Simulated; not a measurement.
`CC[CH2][ZnH]` + `NCF` → `FC[NH][ZnH]` + propane  (ligand exchange at a Zn–C bond)

Program: an electronic-structure code. Geometries: PBE0-D4/def2-TZVP. ΔE: electronic, gas phase. CCSD(T)/CBS is the MP2 limit (def2-TZVPP, def2-QZVPP) plus CCSD(T) − MP2 in def2-TZVPP, frozen cores. DFT in def2-TZVPP. B3LYP here is the variant with VWN-RPA as its local correlation; programs differ in this. Scalar relativity is left out up to krypton. Each species was taken in one conformer, which may not be the lowest.

| level | ΔE (kJ/mol) | difference from CCSD(T)/CBS |
| --- | --- | --- |
| PBE0-D4 | -46.6 | 5.0 |
| B3LYP-D4 | -51.2 | 0.4 |
| ωB97X-V | -52.4 | -0.8 |
| ωB97M-V | -49.2 | 2.4 |
| B2PLYP | -54.5 | -2.9 |
| PBE | -47.0 | 4.6 |
| r2SCAN | -51.3 | 0.3 |
| PBE0 | -47.9 | 3.7 |
| HF/def2-TZVPP | -61.1 | -9.5 |
| SCS-MP2/def2-TZVPP | -54.6 | -3.0 |
| CCSD/def2-TZVPP | -53.3 | -1.7 |
| HF/def2-QZVPP | -62.8 | -11.2 |
| MP2/def2-QZVPP | -52.5 | -0.9 |
| SCS-MP2/def2-QZVPP | -55.0 | -3.4 |
| MP2/CBS(def2) | -51.8 | -0.2 |
| CCSD/CBS(def2) | -53.0 | -1.4 |
| CCSD(T)/CBS | -51.6 | 0 |

Largest T1 diagnostic among the species: 0.015.

In def2-TZVPP, CCSD(T) changes the Hartree–Fock value by +9.1 kJ/mol (the triples alone add +1.4 kJ/mol) and MP2 changes it by +9.0 kJ/mol.

CCSD(T)/CBS has its own doubt, a few kJ/mol, so smaller differences from it don't rank the levels.

Wall-clock times of runs on species here (7 to 12 atoms): PBE0-D4/def2-TZVPP single point (4 runs), 1.1 to 3.7 s each on 2 to 4 threads; PBE0-D4/def2-TZVP vibrational analysis (2 runs), 32 s to 1.7 min each on 2 threads. They ran on various Arm Neoverse and Intel Xeon processors (where recorded). Some hosts were shared with other jobs. The program was a development build.
